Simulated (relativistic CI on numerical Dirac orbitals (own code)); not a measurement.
## Sensitivity of the levels of Ts¹¹⁺ to α and to the nuclear radius

These numbers are calculated, not measured: Dirac-Coulomb-Breit CI, orbitals from a KLI potential per configuration, derivatives by finite differences, unscaled Slater integrals, QED left out (own radial code, finite nucleus).

CI space (outside the closed core [Xe] 4f14 5d10 5f14 6s2): 6p⁶6d⁵7s, 6p⁶6d⁵7p, 6p⁶6d⁴7s², 6p⁶6d⁶, 6p⁶6d⁵7d, 6p⁶6d³7s²7p, 6p⁵6d⁷. Levels of other configurations are missing.

With x = (α/α₀)² − 1 an excitation energy changes as ω = ω₀ + qx; K = 2q/ω₀ is the relative enhancement. Terms are leading LS components, so labels can repeat. The field-shift factor is F = δν/δ⟨r²⟩ for the transition from the lowest level.

Lowest level 6p⁶6d⁶ ³F4.

```csv
Level,ω₀ (cm⁻¹),q (cm⁻¹),K,F (GHz/fm²)
6p⁶6d⁶ ³P2,8626.2,-3879,-0.899,34.8
6p⁶6d⁶ ³P0,27127.3,-2940,-0.217,98.6
6p⁶6d⁶ ⁵D3,47699.4,44960,1.89,124
6p⁶6d⁶ ⁵D4,51815.8,42580,1.64,106
6p⁶6d⁶ ⁵D1,52866.9,41790,1.58,151
6p⁶6d⁶ ³G5,62917.8,44410,1.41,100
6p⁶6d⁶ ³H6,64527.7,48280,1.5,66.3
6p⁶6d⁶ ³F2,69741.9,40660,1.17,139
6p⁶6d⁶ ³G3,70098.7,33200,0.947,211
6p⁶6d⁶ ³P0,82043.2,28620,0.698,204
6p⁶6d⁶ ³D2,84592.4,32550,0.77,276
6p⁶6d⁶ ³P1,85118.6,35170,0.826,229
6p⁶6d⁶ ¹G4,87705.3,43240,0.986,156
```

At this charge energies of transitions that change n are usually good to better than 1 %, and those within a shell (Δn = 0) to a few per cent. Terms inside the open d or f shell come out 10 to 20 % too wide with unscaled integrals. Levels and lines within the n = 5 or 6 shells can be off by up to 10 % or somewhat more, and those that change n by about 2 %, since core polarisation is missing.
